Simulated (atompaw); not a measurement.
Which change was made? (Pa, PAW (atompaw))

Pa, PAW, made with atompaw 4.2.0.5 (PBE, scalar-relativistic). Core [Xe] 4f14 5d10, reference 5f2 6s2 6p6 6d1 7s2 7p0. Waves: 6s (bound): rc 2.80 bohr; 7s (bound): rc 3.00 bohr; 6p (bound): rc 2.05 bohr; 7p (bound, empty): rc 2.50 bohr; 6d (bound): rc 3.00 bohr; 6d channel at 0.55 Ry: rc 3.00 bohr; 5f (bound): rc 3.00 bohr; 5f channel at 1.35 Ry: rc 1.95 bohr. Local part: troulliermartins scheme with l = 4 at -0.5 Ry, radius 1.95 bohr. Core correction: smooth core density matched at 2.10 bohr. Augmentation charge: sinc compensation charge, radius 2.25 bohr; PAW radius 3.00 bohr; waves and projectors: custom polynom vanderbiltortho.

Cutoffs, loose and tight: the cutoffs (Ry, on a coarse ladder) from which the occupation-weighted sum of valence levels, in a spherical-Bessel basis at the reference potential, stays within 10 and 1 mRy of its value at 400 Ry. They see the waves, projectors and local potential, not the compensation charge or the core.

The base gives: outcome: generated; cutoff, loose: 15 Ry; cutoff, tight: 25 Ry; bound ghosts: s.

After one change the result is: outcome: generated; cutoff, loose: 12 Ry; cutoff, tight: 21 Ry; bound ghosts: none. Which change was it?
A. all radii scaled by about 0.94 (s 2.64, p 1.92, d 2.82, f 2.82 bohr); local potential troulliermartins scheme with l = 4 at -0.5 Ry, radius 1.84 bohr; augmentation sinc compensation charge, radius 2.12 bohr; PAW radius 2.82 bohr; waves and projectors: custom polynom vanderbiltortho; core correction smooth core density matched at 1.98 bohr
B. all radii scaled by about 1.21 (s 3.40, p 2.48, d 3.64, f 3.64 bohr); local potential troulliermartins scheme with l = 4 at -0.5 Ry, radius 2.36 bohr; augmentation sinc compensation charge, radius 2.74 bohr; PAW radius 3.64 bohr; waves and projectors: custom polynom vanderbiltortho; core correction smooth core density matched at 2.56 bohr
C. all radii scaled by about 1.05 (s 2.92, p 2.14, d 3.14, f 3.14 bohr); local potential troulliermartins scheme with l = 4 at -0.5 Ry, radius 2.04 bohr; augmentation sinc compensation charge, radius 2.36 bohr; PAW radius 3.14 bohr; waves and projectors: custom polynom vanderbiltortho; core correction smooth core density matched at 2.20 bohr

B. The others give: all radii scaled by about 0.94 (s 2.64, p 1.92, d 2.82, f 2.82 bohr); local potential troulliermartins scheme with l = 4 at -0.5 Ry, radius 1.84 bohr; augmentation sinc compensation charge, radius 2.12 bohr; PAW radius 2.82 bohr; waves and projectors: custom polynom vanderbiltortho; core correction smooth core density matched at 1.98 bohr → outcome: generated; cutoff, loose: 21 Ry; cutoff, tight: 35 Ry; bound ghosts: p, s | all radii scaled by about 1.05 (s 2.92, p 2.14, d 3.14, f 3.14 bohr); local potential troulliermartins scheme with l = 4 at -0.5 Ry, radius 2.04 bohr; augmentation sinc compensation charge, radius 2.36 bohr; PAW radius 3.14 bohr; waves and projectors: custom polynom vanderbiltortho; core correction smooth core density matched at 2.20 bohr → outcome: generated; cutoff, loose: 12 Ry; cutoff, tight: 21 Ry; bound ghosts: s.

Time and hardware: 4 timed runs behind this needed 12 to 13 s of wall time each, on one thread (processor not recorded).
